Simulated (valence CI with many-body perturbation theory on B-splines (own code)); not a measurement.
**Mc LXVI: magnetic and hyperfine properties of the levels**

Calculated by relativistic CI+MBPT: four valence electrons over a frozen Dirac-Fock core [Kr] 4d10, radial functions for each j: 7 s, 7 p, 7 d, 7 f, 4 g, 2 h, with the one-electron correlation potential Σ1 (screened to all orders), the two-electron term Σ2, the three-electron term Σ3, Breit, model QED; selected single and double excitations, second order for the rest, scaled by the run's own slope (own B-spline code, finite nucleus).

No measured spectrum was set against this ion. As an estimate, large intervals hold to a few tenths of a per cent, small ones and those within an open d or f shell to about a per cent. The list stops below the first excitations out of the core. The start configuration was taken from a lighter ion of the sequence.

A/g_I is the dipole constant over the nuclear g factor μ/I (μ in nuclear magnetons, uniformly magnetised nucleus), B/Q the quadrupole constant per barn. Both hold the static response of the core; the bare values leave it out. Large factors of s and p1/2 electrons are usually good to 5 to 10 %; those of open d and f shells near neutrality can be off by tens of per cent, and small factors of p3/2, d and f electrons come from cancelling terms and can be off by a factor of two or in sign, in half-filled shells by more. B is blank for J = 1/2, where it vanishes, and for nearly pure S terms. Energies count from the lowest level. Levels with J = 0 are left out.

Levels are named by their leading jj configuration (3d3/2^4 stands for four electrons in 3d with j = 3/2), which in mixed levels can hold well under half, so a name can repeat and another be missing. Letters in brackets count levels of one name in rising energy.

| Level | E (cm⁻¹) | g | A/g_I (MHz) | A/g_I bare | B/Q (MHz/b) | B/Q bare |
| --- | --- | --- | --- | --- | --- | --- |
| (4f5/2^4) J=4 | 0 | 0.802 | 33100 | 32600 | -28400 | -25400 |
| (4f5/2^4) J=2 | 61352 | 0.846 | 32100 | 32200 | 22700 | 20300 |
| (4f5/2^3 4f7/2) J=5 [a] | 368590 | 0.949 | 25200 | 25700 | -19700 | -17700 |
| (4f5/2^3 4f7/2) J=4 [a] | 401840 | 0.936 | 26800 | 27400 | -24800 | -21800 |
| (4f5/2^3 4f7/2) J=1 [a] | 419480 | 0.288 | 63000 | 59700 | 5130 | 4470 |
| (4f5/2^3 4f7/2) J=6 [a] | 426290 | 0.956 | 25300 | 26000 | 656 | 356 |
| (4f5/2^3 4f7/2) J=7 | 431750 | 0.970 | 24800 | 25700 | 19800 | 17100 |
| (4f5/2^3 4f7/2) J=8 | 435420 | 0.980 | 24400 | 25300 | 39600 | 34100 |
| (4f5/2^3 4f7/2) J=3 [a] | 435690 | 0.927 | 27400 | 28100 | -25100 | -22000 |
| (4f5/2^3 4f7/2) J=2 [a] | 440460 | 0.788 | 34600 | 34200 | -10600 | -9060 |
| (4f5/2^3 4f7/2) J=3 [b] | 449560 | 1.073 | 18700 | 20000 | 28200 | 24900 |
| (4f5/2^3 4f7/2) J=2 [b] | 466740 | 1.252 | 9830 | 12600 | -11700 | -10900 |
| (4f5/2^3 4f7/2) J=5 [b] | 489020 | 1.030 | 21400 | 22600 | 6830 | 5230 |
| (4f5/2^3 4f7/2) J=4 [b] | 526470 | 1.089 | 18200 | 19800 | 34500 | 30000 |
| (4f5/2^3 4f7/2) J=1 [b] | 558470 | 1.489 | -5790 | -2290 | 9060 | 7850 |
| (4f5/2^3 4f7/2) J=6 [b] | 589340 | 1.025 | 22000 | 23200 | 41200 | 35700 |
| (4f5/2^3 4f7/2) J=4 [c] | 592640 | 1.047 | 20600 | 21900 | 14200 | 12300 |
| (4f5/2^3 4f7/2) J=3 [c] | 628990 | 1.105 | 17100 | 18700 | 7360 | 6180 |
| (4f5/2^3 4f7/2) J=5 [c] | 630110 | 1.058 | 20500 | 22000 | 65700 | 57900 |
| (4f5/2^3 4f7/2) J=2 [c] | 631870 | 1.203 | 11000 | 13000 | 30600 | 27000 |
| (4f5/2^2 4f7/2^2) J=6 [a] | 768480 | 1.025 | 20900 | 21800 | -11300 | -10200 |
| (4f5/2^2 4f7/2^2) J=7 [a] | 802490 | 1.039 | 20700 | 21900 | 4050 | 3190 |
| (4f5/2^2 4f7/2^2) J=8 [a] | 814470 | 1.047 | 20500 | 21800 | 19800 | 16700 |
| (4f5/2^2 4f7/2^2) J=4 [a] | 823630 | 0.990 | 23800 | 24800 | -24000 | -20800 |
| (4f5/2^2 4f7/2^2) J=5 [a] | 823680 | 1.079 | 18000 | 19300 | -10400 | -9600 |
| (4f5/2^2 4f7/2^2) J=2 [a] | 834270 | 0.979 | 24000 | 24800 | 3770 | 3050 |
| (4f5/2^2 4f7/2^2) J=3 [a] | 839000 | 0.962 | 24800 | 25400 | -18100 | -15900 |
| (4f5/2^2 4f7/2^2) J=1 [a] | 851660 | 0.997 | 23500 | 24600 | -3330 | -3060 |
| (4f5/2^2 4f7/2^2) J=9 | 852130 | 1.025 | 21500 | 22600 | 55400 | 48500 |
| (4f5/2^2 4f7/2^2) J=2 [b] | 854090 | 1.325 | 4150 | 6880 | 4270 | 3730 |
| (4f5/2^2 4f7/2^2) J=8 [b] | 860110 | 1.006 | 22500 | 23400 | 29600 | 26300 |
| (4f5/2^2 4f7/2^2) J=4 [b] | 866030 | 1.202 | 11100 | 13100 | 8600 | 6870 |
| (4f5/2^2 4f7/2^2) J=6 [b] | 876530 | 1.019 | 21900 | 23000 | 18.4 | 3.65 |
| (4f5/2^2 4f7/2^2) J=5 [b] | 879060 | 1.021 | 22300 | 23500 | -7000 | -6160 |
| (4f5/2^2 4f7/2^2) J=4 [c] | 879490 | 1.098 | 16300 | 17500 | 19000 | 16800 |
| (4f5/2^2 4f7/2^2) J=2 [c] | 880530 | 0.719 | 39400 | 38800 | 1920 | 2130 |
| (4f5/2^2 4f7/2^2) J=7 [b] | 889140 | 1.024 | 22000 | 23200 | 18300 | 16000 |
| (4f5/2^2 4f7/2^2) J=3 [b] | 889460 | 1.160 | 13100 | 14800 | 13200 | 11600 |

The run behind this took 86 s of wall time on one thread of Intel Xeon at 2.3 GHz. The host was shared, so the time is rough.
